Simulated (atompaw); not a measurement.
# Before and after: PAW (atompaw) potential for Pa (Z = 91)

```json
{
  "Element": "protactinium",
  "Generator": "atompaw 4.2.0.5",
  "Type": "PAW",
  "Functional": "LDA (PW92)",
  "Relativity": "scalar-relativistic",
  "Frozen core": "[Xe] 4f14",
  "Valence charge": "23",
  "Reference configuration": "5d10 5f2 6s2 6p6 6d1 7s1.5 7p0 (charge +0.5)",
  "Partial waves": "6s (bound): rc 2.80 bohr; 7s (bound): rc 3.00 bohr; 6p (bound): rc 2.55 bohr; 7p (bound, empty): rc 3.00 bohr; 5d (bound): rc 1.30 bohr; 6d (bound): rc 3.00 bohr; 5f (bound): rc 2.15 bohr; 5f channel at 4.15 Ry: rc 3.00 bohr",
  "Local potential": "ultrasoft scheme with l = 4 at -0.5 Ry, radius 2.20 bohr",
  "Core correction": "smooth core density matched at 2.85 bohr",
  "Augmentation charge": "besselshape compensation charge, radius 2.70 bohr; PAW radius 3.00 bohr; waves and projectors: custom polynom vanderbiltortho"
}
```

All-electron outer shells of the reference configuration (LDA (PW92), scalar-relativistic, ld1.x):

| shell | level (eV) | outermost node (bohr) | outermost maximum (bohr) |
| --- | --- | --- | --- |
| 5s | -297.61 | 0.38 | 0.65 |
| 5p | -199.75 | 0.41 | 0.71 |
| 5d | -96.02 | 0.43 | 0.82 |
| 6s | -48.79 | 0.80 | 1.39 |
| 6p | -25.41 | 0.91 | 1.65 |
| 7s | -6.78 | 1.79 | 3.45 |
| 5f | -5.36 | 0.45 | 1.11 |
| 6d | -5.16 | 1.10 | 2.46 |
| 7p | -3.25 | 2.25 | 4.72 |

Change: wave 5f (bound): rc 2.15 bohr becomes 5f (bound): rc 2.32 bohr.

Cutoffs: the cutoffs (Ry, on a coarse ladder) from which the occupation-weighted sum of valence levels, in a spherical-Bessel basis at the reference potential, stays within 10 and 1 mRy of its value at 400 Ry; they do not see the model core or the augmentation charge, which bear on the density cutoff.

Task: What does the change do?

Result: The potential gets neither clearly harder nor softer (100 Ry and 160 Ry → 100 Ry and 160 Ry); the d channel sets the loose cutoff, while the largest relative change is in f, which becomes softer; neither file shows a bound ghost.

```tsv
quantity	base	changed
cutoff, loose	100 Ry	100 Ry
cutoff, tight	160 Ry	160 Ry
loose cutoff by channel (10 mRy a level)	s 6 Ry, p 10 Ry, d 55 Ry, f 25 Ry	s 6 Ry, p 10 Ry, d 55 Ry, f 21 Ry
bound ghosts	none	none
s: phases at 3.01 bohr within 0.05 rad from the reference energy up to (Ry; the scan ends near 5)	1.4	1.4
p: phases at 3.01 bohr within 0.05 rad from the reference energy up to (Ry; the scan ends near 5)	0.8	0.8
d: phases at 3.01 bohr within 0.05 rad from the reference energy up to (Ry; the scan ends near 5)	2.4	2.4
f: phases at 3.01 bohr within 0.05 rad from the reference energy up to (Ry; the scan ends near 5)	0.5	1.1
lowest overlap eigenvalue by channel	s 0.69, p 0.74, d 0.64, f 0.71	s 0.69, p 0.74, d 0.64, f 0.73
```

 The cutoffs see the waves, projectors and local potential, not the compensation charge or the core.

Of two timed runs behind this, the shorter took 10 s of wall time and the longer 12 s, on one thread (processor not recorded).
